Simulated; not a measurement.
`C=N[SiH2]Br`, charge 0, multiplicity 1.

Problem. Give a relaxed structure at PBE0-D4/def2-TZVP. (Estimate.)

Solution. The program gave:
Cartesian coordinates in Å:
```
C -1.078 -1.107 -0.043
N 0.009 -0.744 0.480
Si 0.720 0.811 0.185
Br 2.638 0.496 -0.874
H -1.672 -0.488 -0.733
H -1.490 -2.098 0.178
H -0.133 1.675 -0.676
H 1.008 1.454 1.483
```

Wall-clock times of runs on this molecule (8 atoms): PBE0-D4/def2-TZVP relaxation, 18 s; PBE0-D4/def2-TZVP vibrational analysis, 72 s. They ran on 4 threads of Arm Neoverse V2. The hosts were shared, and the program was a development build.
